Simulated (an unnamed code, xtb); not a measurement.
Isomers of C3H5BrF2 in order of energy

8 gas-phase structures of C3H5BrF2, from a drawn sample of its isomers (lower ones may exist). Each was relaxed with GFN2-xTB; where two conformers were screened, the lower at r2SCAN-D4/def2-SVP//GFN2-xTB is listed:

A. `CC(F)(F)CBr`, a singlet
B. `C[C@@H](F)[C@@H](F)Br`, a singlet
C. `C[C@H](Br)C(F)F`, a singlet
D. `FC(F)CCBr`, a singlet
E. `FCC(Br)CF`, a singlet
F. `CCC(F)(F)Br`, a singlet
G. `C[C@@H](F)[C@H](F)Br`, a singlet
H. `FCC[C@H](F)Br`, a singlet

Problem. Make a reasoned guess at their ranking by r2SCAN-D4/def2-SVP//GFN2-xTB single-point energy.

Solution. Calculated order at r2SCAN-D4/def2-SVP//GFN2-xTB: A (0.0), F (4.6), C (14.2), D (16.7), B (51.5), G (52.3), H (57.6), E (68.0) kJ/mol. Less than 1 kcal/mol parts C and D; B and G, so the order within those pairs means little.

Energies above the lowest of each column, in kJ/mol; the last columns are at r2SCAN-D4/def2-SVP geometries and were run for some of them only (a dash: not run or not comparable):

```tsv
structure	GFN2-xTB	HF/STO-3G	r2SCAN-D4/def2-SVP//GFN2-xTB	r2SCAN-D4/def2-SVP	CCSD(T)/def2-SVP + ΔMP2/def2-TZVPP
A	0.0	13.9	0.0	0.0	0.0
F	7.5	0.0	4.6	5.8	16.8
C	11.7	32.7	14.2	14.9	14.0
D	5.8	29.7	16.7	16.9	13.6
B	30.7	49.0	51.5	52.1	–
G	29.5	51.8	52.3	50.6	–
H	24.6	52.6	57.6	–	–
E	32.9	72.7	68.0	–	–
```

CCSD(T)/def2-SVP + ΔMP2/def2-TZVPP puts A lowest of those it was run on; HF/STO-3G picks F. CCSD(T)/def2-SVP + ΔMP2/def2-TZVPP orders those it was run on as A (0.0), D (13.6), C (14.0), F (16.8) kJ/mol. Less than 1 kcal/mol parts D and C; C and F, so the order within those pairs means little. Flexible structures stand in one conformer each, not always the lowest. Frequencies (GFN2-xTB) were run for A, C, D, F alone. ΔMP2 is the change of the MP2 energy from the smaller to the larger basis.

Over these structures GFN2-xTB departs from r2SCAN-D4/def2-SVP//GFN2-xTB by 12.7 kJ/mol on average once a common shift is removed. The r2SCAN-D4/def2-SVP//GFN2-xTB energy: about 2.7 s on a shared host (unnamed code, xtb 6.7.1).

Hardware used for the timed runs behind this: 2 threads of Intel Xeon at 2.7 GHz. The machines were shared, and the unnamed code was a development build.
